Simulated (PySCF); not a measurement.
Species: C3H9As.
SMILES: `[AsH](C)CC`

Torsions of this conformer, `[CH3:1][CH2:2][AsH:3][CH3:4]`: C1–C2–As3–C4 -168°.

The closed-shell ground state was solved at several levels (PySCF, density fitting, gas phase). Geometry: PBE0-D3(BJ)/def2-SVP, one conformer, isolated molecule. The calculation is non-relativistic and has no spin–orbit coupling, an omission that weighs most on arsenic.

| level | basis functions | HOMO (eV) | LUMO (eV) | gap (eV) | dipole (D) |
| --- | --- | --- | --- | --- | --- |
| PBE0/def2-TZVP | 195 | -6.72 | 0.65 | 7.37 | 1.12 |
| LC-wPBE/pcSseg-2 | 297 | -9.33 | 2.20 | 11.53 | 1.19 |
| B3LYP/pcSseg-2 | 297 | -6.58 | 0.02 | 6.60 | 1.09 |
| BLYP/pcSseg-2 | 297 | -5.57 | -0.40 | 5.17 | 1.06 |
| PBE0/cc-pVDZ | 114 | -6.64 | 1.05 | 7.69 | 1.11 |
| PBE0/cc-pVTZ | 259 | -6.73 | 0.63 | 7.36 | 1.17 |
| mPW1PW91/pcSseg-2 | 297 | -6.78 | 0.30 | 7.08 | 1.16 |
| PBE0/def2-SVP | 119 | -6.68 | 1.03 | 7.71 | 1.12 |
| BP86/pcSseg-2 | 297 | -5.79 | -0.38 | 5.41 | 1.14 |
| B97-2/pcSseg-2 | 297 | -6.52 | 0.32 | 6.84 | 1.15 |
| PBE0/pcSseg-0 | 70 | -6.74 | 1.19 | 7.93 | 1.22 |
| KT2/pcSseg-2 | 297 | -5.74 | -0.49 | 5.25 | 1.12 |
| PBE0/aug-cc-pVDZ | 186 | -6.73 | -0.16 | 6.57 | 1.18 |

Question: What might OPBE/pcSseg-2 (297 basis functions) give for the same quantities?

Answer: HOMO -5.64 eV, LUMO -0.26 eV, gap 5.38 eV, dipole 1.18 D.

Question: Over all these levels, which gives the widest orbital gap and which the narrowest?

Answer: LC-wPBE/pcSseg-2 (range-separated hybrid) has the widest, 11.53 eV, and BLYP/pcSseg-2 (GGA) the narrowest, 5.17 eV. The two share the basis. From the narrowest to the widest the HOMO moves by -3.76 eV and the LUMO by +2.60 eV.

Question: How much does the basis alone move the frontier levels among the 6 PBE0 rows?

Answer: The HOMO by 0.10 eV and the LUMO by 1.35 eV. By rising basis size (HOMO, LUMO in eV): pcSseg-0 -6.74, 1.19; cc-pVDZ -6.64, 1.05; def2-SVP -6.68, 1.03; aug-cc-pVDZ -6.73, -0.16; def2-TZVP -6.72, 0.65; cc-pVTZ -6.73, 0.63.

Question: In the pcSseg-2 basis, how does the gap go with the fixed share of exact exchange?

Answer: BLYP (0 %) 5.17 eV; KT2 (0 %) 5.25 eV; OPBE (0 %) 5.38 eV; BP86 (0 %) 5.41 eV; B3LYP (20 %) 6.60 eV; B97-2 (21 %) 6.84 eV; mPW1PW91 (25 %) 7.08 eV. Each rise in the share widens the gap here.

Question: How far do the dipole and the HOMO energy spread over the levels?

Answer: The dipole runs from 1.06 to 1.22 D (mean 1.14 D) and the HOMO from -9.33 to -5.57 eV.

Time and hardware: 14 timed runs behind this (inputs of 13 atoms) took 5.4 s to 1.9 min of wall time each (median 75 s), on one thread of Arm Neoverse N1 or Arm Neoverse V1. Of these: PBE0/pcSseg-0 NMR shielding, 5.4 s; PBE0/aug-cc-pVDZ NMR shielding, 21 s; PBE0/cc-pVTZ NMR shielding, 36 s; B97-2/pcSseg-2 NMR shielding, 81 s; KT2/pcSseg-2 NMR shielding, 88 s; LC-wPBE/pcSseg-2 NMR shielding, 1.9 min. This isn't a like-for-like benchmark. The hosts were shared with other jobs, which can slow a run.
